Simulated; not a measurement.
A geometry relaxed with CAM-B3LYP-D3(BJ)/def2-TZVPD, charge -1, multiplicity 1:

```xyz
9

H      1.5816    -1.2820     0.4546
O     -0.2174     0.0176    -0.7039
H     -1.3447    -1.0197     0.6936
H     -2.2433    -0.0502    -0.4883
H     -1.3767     0.7449     0.8472
C     -1.3361    -0.0776     0.1250
Si     1.3191     0.1458     0.0036
O      1.4757     1.2160     1.1184
H      2.1417     0.3052    -1.2493
```

Question: Write the SMILES of this molecule.

Answer: `CO[SiH2][O-]`
